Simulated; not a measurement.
Results of a calculation; reference values are marked as such.
All-electron atom: Ts in [Rn] 5f14 6d9 7s2 7p5 6f1 (a chosen configuration; the ground configuration is not known). Level of theory: scalar-relativistic Kohn-Sham, PBEsol, spin-polarised, spherical densities, finite nucleus; open shells are filled with parallel spins first (spin-orbit coupling, left out, can overturn this in heavy ions); Fermi nuclear charge, rms radius 6.13 fm (estimated from 0.836 A^(1/3) + 0.57 fm) (a radial shooting solver on a logarithmic mesh with Libxc functionals).

Radial electron density D(r) = 4 pi r^2 rho(r):

```
   r/bohr * D(r) (the largest magnitude, 248, reaches the edge; | marks zero)
0.0007464 |              *
0.0009044 |                 *
 0.001087 |                    *
 0.001307 |                        *
 0.001571 |                           *
 0.001888 |                               *
 0.002269 |                                  *
 0.002728 |                                     *
 0.003305 |                                        *
 0.003973 |                                         *
 0.004776 |                                         *
  0.00574 |                                        *
   0.0069 |                                      *
 0.008294 |                                    *
  0.00997 |                                  *
  0.01208 |                                  *
  0.01452 |                                    *
  0.01745 |                                         *
  0.02098 |                                                *
  0.02522 |                                                     *
  0.03031 |                                                      *
  0.03644 |                                                  *
  0.04415 |                                            *
  0.05307 |                                           *
  0.06379 |                                               *
  0.07667 |                                                     *
  0.09216 |                                                     *
   0.1108 |                                              *
   0.1332 |                                      *
   0.1613 |                                       *
   0.1939 |                                           *
   0.2331 |                                      *
   0.2802 |                           *
   0.3368 |                  *
   0.4049 |                  *
   0.4866 |                  *
   0.5897 |              *
   0.7088 |          *
    0.852 |       *
    1.024 |     *
    1.231 |   *
     1.48 |  *
    1.779 | *
    2.155 |*
     2.59 |*
    3.114 *
    3.743 *
    4.499 *
    5.407 *
      6.5 *
    7.876 *
    9.467 *
    11.38 *
    13.68 *
    16.44 *
    19.76 *
    23.75 *
    28.78 *
     34.6 *
```

D(r) has 6 maxima, at r = 0.00448, 0.0287, 0.0851, 0.199, 0.453, 16.1 bohr, and minima at 0.0112, 0.0514, 0.144, 0.374, 7.10 bohr, inside which lie 1.76, 10.41, 30.25, 62.94, 116.02 electrons.

Run time: the run behind this took 0.79 s on one thread (processor not recorded).
